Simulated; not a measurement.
Relaxation of C2H8Cl2Si2 (intended: SMILES C[SiH2][Si@H](Cl)CCl; H10 moved onto C5). Method: PBE0/def2-TZVP, restricted as run.

Input:
```yaml
crystal:
  periodic: [false, false, false]
  atoms:
    - { symbol: C, position_ang: [-2.6237, 0.3475, -0.0152] }
    - { symbol: Si, position_ang: [-1.0752, -0.6304, 0.342] }
    - { symbol: Si, position_ang: [0.7118, 0.6029, -0.1805] }
    - { symbol: Cl, position_ang: [0.6249, 1.1101, -2.2094] }
    - { symbol: C, position_ang: [2.2721, -0.3692, 0.1485] }
    - { symbol: Cl, position_ang: [2.4176, -0.7, 1.8899] }
    - { symbol: H, position_ang: [-2.6213, 1.2768, 0.5905] }
    - { symbol: H, position_ang: [-2.655, 0.6084, -1.093] }
    - { symbol: H, position_ang: [-3.5134, -0.2619, 0.2444] }
    - { symbol: H, position_ang: [1.4338, -0.8485, 0.7159] }
    - { symbol: H, position_ang: [-1.072, -1.8589, -0.4656] }
    - { symbol: H, position_ang: [0.7152, 1.8301, 0.6294] }
    - { symbol: H, position_ang: [3.1496, 0.2203, -0.1874] }
    - { symbol: H, position_ang: [2.2355, -1.3272, -0.4097] }
basis:
  gaussian: { orbitals: def2-TZVP }
hamiltonian:
  xc: pbe0
magnetization:
  spin_polarized: false
relax:
  f_tol: 0.004
  max_steps: 150
  escape_saddle: false
```

Output:

```
[...]
relax step  19: F+E_penalty+E_count = -42991.52112281 eV  Δ(F+E_penalty+E_count) = -9.915e-4 eV  max|allowed force component| = 4.323e-2 eV/Å  Δτ_max = 0.0606 Å  (30 SCF iters, accepted)
these checks for a lower state are left out or cut short: starts, cluster_reference, orbital_swaps, neighbouring_geometries, increment
integrals: 0.27 GiB planned
1784 factors; their error is unknown
mean field: 2.16 GiB planned
mean field -42991.52180899 eV, -1579.9092857803 hartree, gradient 1.5e-5 eV, S^2 0.000000; 0 other end points of the search recorded, 0 dependent functions left out
the calculation of the forces begins
reference -42991.52184764 eV, -1579.9092872006 hartree; 41, 41 occupied and 217, 217 virtual orbitals, 1784 factors
relax step  20: F+E_penalty+E_count = -42991.52180899 eV  Δ(F+E_penalty+E_count) = -6.862e-4 eV  max|allowed force component| = 4.746e-2 eV/Å  Δτ_max = 0.0553 Å  (30 SCF iters, accepted)
these checks for a lower state are left out or cut short: starts, cluster_reference, orbital_swaps, neighbouring_geometries, increment
integrals: 0.27 GiB planned
1784 factors; their error is unknown
mean field: 2.16 GiB planned
mean field evaluation 160: about -42991.5225 eV, gradient 1.1e-4 eV
mean field -42991.52251032 eV, -1579.9093115538 hartree, gradient 1.5e-5 eV, S^2 0.000000; 0 other end points of the search recorded, 0 dependent functions left out
the calculation of the forces begins
reference -42991.52254898 eV, -1579.9093129744 hartree; 41, 41 occupied and 217, 217 virtual orbitals, 1784 factors
relax step  21: F+E_penalty+E_count = -42991.52251032 eV  Δ(F+E_penalty+E_count) = -7.013e-4 eV  max|allowed force component| = 4.860e-2 eV/Å  Δτ_max = 0.0537 Å  (30 SCF iters, accepted)
these checks for a lower state are left out or cut short: starts, cluster_reference, orbital_swaps, neighbouring_geometries, increment
integrals: 0.27 GiB planned
1784 factors; their error is unknown
mean field: 2.15 GiB planned
mean field -42991.52289638 eV, -1579.9093257411 hartree, gradient 1.5e-5 eV, S^2 0.000000; 0 other end points of the search recorded, 0 dependent functions left out
the calculation of the forces begins
reference -42991.52293505 eV, -1579.9093271622 hartree; 41, 41 occupied and 217, 217 virtual orbitals, 1784 factors
relax step  22: F+E_penalty+E_count = -42991.52289638 eV  Δ(F+E_penalty+E_count) = -3.861e-4 eV  max|allowed force component| = 4.264e-2 eV/Å  Δτ_max = 0.0501 Å  (30 SCF iters, accepted)
these checks for a lower state are left out or cut short: starts, cluster_reference, orbital_swaps, neighbouring_geometries, increment
integrals: 0.27 GiB planned
1784 factors; their error is unknown
mean field: 2.16 GiB planned
mean field -42991.52316063 eV, -1579.9093354520 hartree, gradient 1.5e-5 eV, S^2 0.000000; 0 other end points of the search recorded, 0 dependent functions left out
the calculation of the forces begins
reference -42991.52319935 eV, -1579.9093368750 hartree; 41, 41 occupied and 217, 217 virtual orbitals, 1784 factors
relax step  23: F+E_penalty+E_count = -42991.52316063 eV  Δ(F+E_penalty+E_count) = -2.642e-4 eV  max|allowed force component| = 4.579e-2 eV/Å  Δτ_max = 0.0371 Å  (30 SCF iters, accepted)
these checks for a lower state are left out or cut short: starts, cluster_reference, orbital_swaps, neighbouring_geometries, increment
integrals: 0.27 GiB planned
1784 factors; their error is unknown
mean field: 2.16 GiB planned
mean field -42991.52335969 eV, -1579.9093427673 hartree, gradient 1.5e-5 eV, S^2 0.000000; 0 other end points of the search recorded, 0 dependent functions left out
the calculation of the forces begins
reference -42991.52339840 eV, -1579.9093441898 hartree; 41, 41 occupied and 217, 217 virtual orbitals, 1784 factors
relax step  24: F+E_penalty+E_count = -42991.52335969 eV  Δ(F+E_penalty+E_count) = -1.991e-4 eV  max|allowed force component| = 3.088e-2 eV/Å  Δτ_max = 0.0067 Å  (32 SCF iters, accepted)
these checks for a lower state are left out or cut short: starts, cluster_reference, orbital_swaps, neighbouring_geometries, increment
integrals: 0.27 GiB planned
1784 factors; their error is unknown
mean field: 2.16 GiB planned
mean field -42991.52350561 eV, -1579.9093481298 hartree, gradient 1.5e-5 eV, S^2 0.000000; 0 other end points of the search recorded, 0 dependent functions left out
the calculation of the forces begins
reference -42991.52354430 eV, -1579.9093495518 hartree; 41, 41 occupied and 217, 217 virtual orbitals, 1784 factors
relax step  25: F+E_penalty+E_count = -42991.52350561 eV  Δ(F+E_penalty+E_count) = -1.459e-4 eV  max|allowed force component| = 5.705e-3 eV/Å  Δτ_max = 0.0059 Å  (32 SCF iters, accepted)
these checks for a lower state are left out or cut short: starts, cluster_reference, orbital_swaps, neighbouring_geometries, increment
integrals: 0.27 GiB planned
1784 factors; their error is unknown
mean field: 2.16 GiB planned
mean field evaluation 192: about -42991.3920 eV, gradient 3.5e-1 eV
mean field -42991.52351672 eV, -1579.9093485382 hartree, gradient 1.4e-5 eV, S^2 0.000000; 0 other end points of the search recorded, 0 dependent functions left out
the calculation of the forces begins
reference -42991.52355542 eV, -1579.9093499604 hartree; 41, 41 occupied and 217, 217 virtual orbitals, 1784 factors
relax step  26: F+E_penalty+E_count = -42991.52351672 eV  Δ(F+E_penalty+E_count) = -1.111e-5 eV  max|allowed force component| = 1.906e-3 eV/Å  Δτ_max = 0.0034 Å  (23 SCF iters, accepted)
these checks for a lower state are left out or cut short: starts, cluster_reference, orbital_swaps, neighbouring_geometries, increment
integrals: 0.27 GiB planned
1784 factors; their error is unknown
mean field: 2.16 GiB planned
mean field -42991.52353096 eV, -1579.9093490616 hartree, gradient 1.5e-5 eV, S^2 0.000000; 0 other end points of the search recorded, 0 dependent functions left out
the calculation of the forces begins
reference -42991.52356968 eV, -1579.9093504844 hartree; 41, 41 occupied and 217, 217 virtual orbitals, 1784 factors
relax step  27: F+E_penalty+E_count = -42991.52353096 eV  Δ(F+E_penalty+E_count) = -1.424e-5 eV  max|allowed force component| = 3.814e-3 eV/Å  Δτ_max = 0.0093 Å  (32 SCF iters, accepted)
these checks for a lower state are left out or cut short: starts, cluster_reference, orbital_swaps, neighbouring_geometries, increment
integrals: 0.27 GiB planned
1784 factors; their error is unknown
mean field: 2.16 GiB planned
mean field -42991.52353705 eV, -1579.9093492853 hartree, gradient 1.5e-5 eV, S^2 0.000000; 0 other end points of the search recorded, 0 dependent functions left out
the calculation of the forces begins
reference -42991.52357578 eV, -1579.9093507087 hartree; 41, 41 occupied and 217, 217 virtual orbitals, 1784 factors
relax step  28: F+E_penalty+E_count = -42991.52353705 eV  Δ(F+E_penalty+E_count) = -6.089e-6 eV  max|allowed force component| = 1.524e-3 eV/Å  Δτ_max = 0.0097 Å  (32 SCF iters, accepted)
integrals: 0.27 GiB planned
1784 factors; their error is unknown
mean field: 2.16 GiB planned
mean field evaluation 224: about -42991.5235 eV, gradient 2.4e-2 eV
mean field -42991.52353705 eV, -1579.9093492853 hartree, gradient 2.7e-5 eV, S^2 0.000000; 1 other end points of the search recorded, 0 dependent functions left out
the calculation of the forces begins
reference -42991.52357578 eV, -1579.9093507087 hartree; 41, 41 occupied and 217, 217 virtual orbitals, 1784 factors
Total energy: -42991.52357578 eV, -1579.9093507087 hartree
Atom 0 at    -2.534320     0.264096    -0.080382 Å, force     0.000017     0.001506    -0.000829 eV/Å
Atom 1 at    -0.954282    -0.605871     0.429529 Å, force     0.001524     0.000649     0.000493 eV/Å
Atom 2 at     0.919086     0.671370    -0.175354 Å, force    -0.001136    -0.000240    -0.000132 eV/Å
Atom 3 at     0.658565     1.327586    -2.129443 Å, force     0.000018     0.000265    -0.001028 eV/Å
Atom 4 at     2.521962    -0.316318    -0.139713 Å, force    -0.000198    -0.000852     0.000767 eV/Å
Atom 5 at     2.749258    -0.868560     1.545754 Å, force     0.000269     0.000335    -0.000290 eV/Å
Atom 6 at    -2.643189     1.215252     0.445135 Å, force    -0.000083    -0.000987    -0.000159 eV/Å
Atom 7 at    -2.534671     0.465671    -1.153440 Å, force    -0.000293    -0.000289     0.000923 eV/Å
Atom 8 at    -3.402666    -0.355572     0.154332 Å, force     0.000228     0.000159    -0.000342 eV/Å
Atom 9 at    -0.930566    -0.847510     1.897632 Å, force    -0.000435    -0.000287     0.000465 eV/Å
Atom 10 at    -0.828937    -1.920574    -0.261439 Å, force     0.000034    -0.000221    -0.000016 eV/Å
Atom 11 at     1.108186     1.883159     0.662407 Å, force    -0.000009    -0.000506     0.000350 eV/Å
Atom 12 at     3.387693     0.285291    -0.416339 Å, force     0.000129     0.000123     0.000077 eV/Å
Atom 13 at     2.483781    -1.198021    -0.778879 Å, force    -0.000065     0.000346    -0.000279 eV/Å
Dipole moment:    -0.159712    -0.010730    -0.059660 e Å
```

Vibrations at the relaxed geometry, end of the output:

```
Atom 6 at    -2.643189     1.215252     0.445135 Å, force    -0.000127    -0.000988    -0.000151 eV/Å
Atom 7 at    -2.534671     0.465671    -1.153440 Å, force    -0.000295    -0.000276     0.000910 eV/Å
Atom 8 at    -3.402666    -0.355571     0.154332 Å, force     0.000208     0.000189    -0.000328 eV/Å
Atom 9 at    -0.930566    -0.847510     1.897631 Å, force    -0.000434    -0.000292     0.000480 eV/Å
Atom 10 at    -0.828937    -1.920574    -0.261439 Å, force     0.000047    -0.000204    -0.000057 eV/Å
Atom 11 at     1.108186     1.883159     0.662408 Å, force     0.000015    -0.000503     0.000336 eV/Å
Atom 12 at     3.387693     0.285291    -0.416339 Å, force     0.000094     0.000118     0.000036 eV/Å
Atom 13 at     2.483781    -1.198021    -0.778879 Å, force     0.000123     0.000408    -0.000309 eV/Å
Dipole moment:    -0.159706    -0.010737    -0.059666 e Å
Vibrations: 31.03 55.91 88.98 99.25 134.62 170.96 199.96 226.57 393.88 444.34 536.45 589.08 648.53 685.03 690.03 719.41 766.19 775.71 833.35 887.22 891.90 931.76 1109.22 1183.76 1277.06 1431.32 1450.71 1451.87 2204.06 2217.58 2228.02 3055.46 3095.78 3140.71 3145.15 3162.14 cm⁻¹, zero-point energy 2.538763 eV
```

Outcome: the intended bonds are there; minimum. Bonds are judged by distance (1.2 times the sum of covalent radii, 1.32 for bridging hydrogen, 1.5 where pieces are held stiffly; atoms across a flat four-ring of two O, N, S or halogen bridges, and doubly bridged s-block atoms, are not joined).
